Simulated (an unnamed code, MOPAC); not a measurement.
System: CH3N (charge 0, singlet). SMILES: C=N
Geometry from a B3LYP-D3(BJ)/def2-TZVP (unnamed code) optimisation:
```xyz
5

C     -0.5561     0.1803     0.0310
N      0.6007    -0.3213    -0.0448
H     -1.4210    -0.4825    -0.0049
H     -0.7700     1.2493     0.1322
H      1.3223     0.4006     0.0002
```

PM6 beside other levels, property by property. Set-up: six Cartesian d functions in 6-31G* and its kin unless marked 5d; valence correlation only; spin-orbit terms left out; PM7 with its own dispersion and hydrogen-bond terms; non-relativistic; dispersion terms only where a functional's name holds one; UHF or UKS for open shells. CBS marks a two-point X^-3 extrapolation of the correlation energy; Hartree-Fock from the larger set. First-principles rows: single points at B3LYP-D3(BJ) geometries (unnamed code), with unscaled harmonic terms from B3LYP/6-31G* at its own minima, enthalpies of formation by atomisation with measured atoms. Semi-empirical rows: MOPAC heats of formation at their own minima for 298 K, the proton's as measured; dipoles at the shared geometry.

Measured values: Active Thermochemical Tables 1.112 (ions: stationary electron), as tabulated in the package chemicals; NIST CCCBDB, as tabulated in the package chemicals; they hold spin-orbit and core effects, anharmonicity. Coupled cluster (unnamed code) is a level with limits of its own, used here on species with T1 under 0.025 (0.045 for open shells) and stable references: CCSD(T)/CBS(cc-pVTZ,cc-pVQZ).

```tsv
property	PM6 (MOPAC)	AM1 (MOPAC)	PM7 (MOPAC)	B3LYP/6-31G* (unnamed code)	to compare with
size of the dipole moment (D)	2.37	1.90	2.51	1.95	2.00 measured
proton affinity at N (heteroatom site), enthalpy at 298 K, to C=[NH2+] (kcal/mol)	209.8	208.1	207.3	210.1	207.7 coupled cluster
H-N bond dissociation enthalpy at 298 K, to C=[N] (CH2N) + H atom (kcal/mol)	84.1	85.7	84.1	83.0	87.9 measured
enthalpy of formation at 298 K (kcal/mol)	27.0	18.7	22.8	24.2	21.2 measured
```

As the rows show:
- size of the dipole moment: PM6 lies 0.37 D above the measured value.
- proton affinity at N (heteroatom site), enthalpy at 298 K, to C=[NH2+]: PM6 lies 2.1 kcal/mol above coupled cluster.
- H-N bond dissociation enthalpy at 298 K, to C=[N] (CH2N) + H atom: PM6 lies 3.8 kcal/mol below the measured value.
- enthalpy of formation at 298 K: PM6 lies 5.8 kcal/mol above the measured value.

The properties are those with a value to compare with, at most eight drawn at random. No case is left out for the size of its miss. Left out are saddle points of the reference geometry, anions that the best level run finds unbound, excited spin states, species near biochemistry, cases with under five habitual levels, runs that failed or whose electronic state is in doubt, and table entries that another table contradicts.
